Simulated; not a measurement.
Spin states of NbH, started linear. Each multiplicity (1, 3, 5, 7) was relaxed separately from this start (or a copy with other small noise):

```xyz
2

Nb    -0.0108    -0.0081    -0.9820
H      0.0108     0.0081     0.9820
```

Charge 0. Energies are electronic, without zero-point terms. Only these multiplicities were tried. The multiplicity alone is fixed; the spatial state is the one that the search reached.

Results with r2SCANh/def2-TZVP with def2 ECPs (unrestricted):

```csv
state,ΔE (kcal/mol),<S²>,point group,bonding,Hessian
broken-symmetry M_S = 0 state,22.5,1.91,C∞v,same bonds,minimum
triplet,16.7,2.96,C∞v,same bonds,minimum
quintet,0.0,6.02,C∞v,same bonds,minimum
septet,62.0,12.00,C∞v,same bonds,minimum
```

- broken-symmetry M_S = 0 state: Bond lengths (Å): Nb1–H2 1.745.
- triplet: Distances (Å): Nb1–H2 1.752.
- quintet: Bonds (Å): Nb1–H2 1.765.
- septet: Distances (Å): Nb1–H2 2.295.

Spin–orbit coupling is left out, which matters for heavy atoms.
broken-symmetry M_S = 0 state: With <S²> = 1.91, this M_S = 0 solution mixes singlet and higher spin states and is not a pure singlet.
triplet: <S²> is 2.96 against 2.00 for a pure state, so the energy is that of a mixture of spin states.
